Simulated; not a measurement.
Consider the formal exchange of groups at the Si–C bond: `C=C(F)[SiH2]N` + `CCF` → `N[SiH2]CCF` + `C=CF`.

Calculated with an electronic-structure code (gas phase, PBE0-D4/def2-TZVP geometries, no zero-point term in ΔE). CBS: MP2 limit from def2 TZ/QZ plus the TZ coupled-cluster correction, frozen cores. Functionals use def2-TZVPP. B3LYP here is the variant with VWN-RPA as its local correlation; programs differ in this. Each species was taken in one conformer, which may not be the lowest.

```json
{"level": "r2SCAN-D4", "ΔE (kcal/mol)": "2.1", "difference from CCSD(T)/CBS": "0.2"}
{"level": "PBE0-D4", "ΔE (kcal/mol)": "1.7", "difference from CCSD(T)/CBS": "-0.2"}
{"level": "B3LYP-D4", "ΔE (kcal/mol)": "2.6", "difference from CCSD(T)/CBS": "0.7"}
{"level": "ωB97X-V", "ΔE (kcal/mol)": "1.9", "difference from CCSD(T)/CBS": "0.0"}
{"level": "ωB97M-V", "ΔE (kcal/mol)": "1.8", "difference from CCSD(T)/CBS": "-0.1"}
{"level": "PBE", "ΔE (kcal/mol)": "2.2", "difference from CCSD(T)/CBS": "0.3"}
{"level": "r2SCAN", "ΔE (kcal/mol)": "2.1", "difference from CCSD(T)/CBS": "0.2"}
{"level": "B3LYP", "ΔE (kcal/mol)": "2.7", "difference from CCSD(T)/CBS": "0.8"}
{"level": "SCS-MP2/def2-TZVPP", "ΔE (kcal/mol)": "2.0", "difference from CCSD(T)/CBS": "0.1"}
{"level": "CCSD/def2-TZVPP", "ΔE (kcal/mol)": "1.6", "difference from CCSD(T)/CBS": "-0.3"}
{"level": "CCSD(T)/def2-TZVPP", "ΔE (kcal/mol)": "1.7", "difference from CCSD(T)/CBS": "-0.2"}
{"level": "HF/def2-QZVPP", "ΔE (kcal/mol)": "2.5", "difference from CCSD(T)/CBS": "0.6"}
{"level": "MP2/def2-QZVPP", "ΔE (kcal/mol)": "1.8", "difference from CCSD(T)/CBS": "-0.1"}
{"level": "SCS-MP2/def2-QZVPP", "ΔE (kcal/mol)": "2.1", "difference from CCSD(T)/CBS": "0.2"}
{"level": "MP2/CBS(def2)", "ΔE (kcal/mol)": "1.9", "difference from CCSD(T)/CBS": "0.0"}
{"level": "CCSD/CBS(def2)", "ΔE (kcal/mol)": "1.8", "difference from CCSD(T)/CBS": "-0.1"}
{"level": "CCSD(T)/CBS", "ΔE (kcal/mol)": "1.9", "difference from CCSD(T)/CBS": "0"}
```

Largest T1 diagnostic among the species: 0.012.

In def2-TZVPP, CCSD(T) changes the Hartree–Fock value by −0.8 kcal/mol (the triples alone add +0.1 kcal/mol) and MP2 changes it by −0.8 kcal/mol.

CCSD(T)/CBS has its own doubt, a few kJ/mol and more with outer-core shells, so smaller differences from it don't rank the levels.

Wall-clock times of runs on species here (6 to 13 atoms): PBE0-D4/def2-TZVPP single point (4 runs), 1.1 to 3.5 s each; r2SCAN-D4/def2-TZVPP single point (4 runs), 2.2 to 6 s each; wB97X-V/def2-TZVPP single point (4 runs), 3.3 to 9 s each; wB97M-V/def2-TZVPP single point (4 runs), 4.1 to 14 s each; PBE0-D4/def2-TZVP relaxation (4 runs), 8 to 34 s each; CCSD(T)/def2-TZVPP single point (4 runs), 9 s to 4.6 min each. They ran on 2 to 4 threads of Arm Neoverse V1 (where recorded). Some hosts were shared, and the program was a development build.
